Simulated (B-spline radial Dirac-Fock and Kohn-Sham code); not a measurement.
## Muonic isotope shifts in francium

Level of theory: the Dirac equation of a negative muon with reduced mass in the field of a spherical finite nucleus, with the Uehling potential to all orders; nuclear polarisation, deformation, hyperfine structure, self-energy, higher-order vacuum polarisation, relativistic recoil and electron screening are left out; a B-spline atomic structure program. Nuclear charge: Fermi distribution (skin thickness 2.3 fm); radii from Angeli and Marinova (2013). Reference ²¹³Fr, radius 5.5977 fm: 2p3/2 → 1s1/2 6289 keV, 3d5/2 → 2p3/2 2771 keV.

```
  A  radius (fm)  δ⟨r²⟩ (fm²)  shift 2p3/2 → 1s (keV)  shift 3d5/2 → 2p3/2 (keV)
202       5.5505       -0.526                  +47.25                      +5.76
203        5.556       -0.465                  +41.71                      +5.09
205       5.5609       -0.411                  +36.79                      +4.50
207        5.572       -0.287                  +25.66                      +3.14
208       5.5729       -0.277                  +24.76                      +3.04
209       5.5799       -0.199                  +17.75                      +2.18
210       5.5818       -0.178                  +15.86                      +1.95
211       5.5882       -0.106                   +9.47                      +1.16
212       5.5915       -0.069                   +6.18                      +0.76
220       5.6688       +0.801                  -70.17                      -8.79
221        5.679       +0.917                  -80.13                     -10.05
222        5.689       +1.030                  -89.88                     -11.30
223       5.6951       +1.100                  -95.81                     -12.05
224       5.7061       +1.225                 -106.49                     -13.42
225       5.7112       +1.284                 -111.43                     -14.06
226        5.719       +1.373                 -118.97                     -15.03
227       5.7335       +1.539                 -132.96                     -16.84
228       5.7399       +1.612                 -139.12                     -17.64
```

Values without a named source are computed, but for edge energies of neutral atoms, which are taken from tables.
